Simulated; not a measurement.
Reactions of CH3Cl2FSi (`FC([SiH3])(Cl)Cl`).

Isolated molecules relaxed with PBE0-D4/def2-TZVP; ΔE leaves out vibrations. CCSD(T)/CBS adds triple-zeta CCSD(T) − MP2 to the extrapolated MP2 energy (def2 sets, frozen cores). This one scheme is used for every species, atoms too. For atomizations the MP2-based limit and the directly extrapolated one differ by several kJ/mol either way, and by 10 to 25 for some Ge, Se and Sn compounds, so smaller differences from it don't rank the levels. DFT in def2-TZVPP. B3LYP here is the variant with VWN-RPA as its local correlation; programs differ in this. No spin–orbit coupling; open shells (•) take unrestricted orbitals. Spin–orbit coupling would lower the free atoms: a little for C, Cl, F, Si. def2 core potentials past Kr. For Br, Ge, Hf, Te outer-core shells are correlated without core-valence functions, so the limit isn't a true one: a few kJ/mol of doubt a bond, and 10 to 20 or more in all where bonds break to atoms. Scalar relativity is left out up to krypton. Each species was taken in one conformer, which may not be the lowest.

```tsv
reaction	r2SCAN-D4 (kJ/mol)	B3LYP-D4 (kJ/mol)	PBE-D4 (kJ/mol)	CCSD/CBS(def2) (kJ/mol)	CCSD(T)/CBS(def2) (kJ/mol)
`FC([SiH3])(Cl)Cl` + H₂Te → `[SiH3]C(Cl)(Cl)[TeH]` + H–F	-24	-32	-33	-50	-56
`FC([SiH3])(Cl)Cl` → C• + 2 Cl• + F• + 3 H• + Si•	2469	2429	2518	2399	2452
`FC([SiH3])(Cl)Cl` + HBr → `FC([SiH3])(Cl)Br` + HCl	-3	-4	-4	-5	-5
`FC([SiH3])(Cl)Cl` → `F[C](Cl)Cl`• + `[SiH3]`•	310	323	320	342	351
`FC([SiH3])(Cl)Cl` + H₂O → `OC(F)(Cl)Cl` + SiH₄	16	24	22	34	35
`FC([SiH3])(Cl)Cl` + `[OH][Hf]([Cl])([Cl])[Cl]` → `[SiH3][O][Hf]([Cl])([Cl])[Cl]` + `FC(Cl)Cl`	-124	-128	-112	-131	-127
`FC([SiH3])(Cl)Cl` + `[OH][Ge][F]` → `[F][Ge][O][SiH3]` + `FC(Cl)Cl`	-109	-113	-96	-117	-112
`FC([SiH3])(Cl)Cl` + `[OH][AlH2]` → `[AlH2][O][SiH3]` + `FC(Cl)Cl`	-121	-125	-107	-129	-123
```

Largest T1 diagnostic: 0.015, for `F[C](Cl)Cl`•.

Wall times of runs on species here (2 to 9 atoms): PBE0-D4/def2-TZVPP single point (19 runs), 0.15 to 6 s each on 2 to 4 threads, plus one NVIDIA H100 GPU for one of the runs; PBE0-D4/def2-TZVP vibrational analysis (18 runs), 0.8 s to 4.6 min each on 2 to 4 threads, plus one NVIDIA H100 GPU for one of the runs. They ran on various AMD EPYC, Arm Neoverse and Intel Xeon processors (where recorded). Some hosts and some GPUs were shared, and the program was a development build.
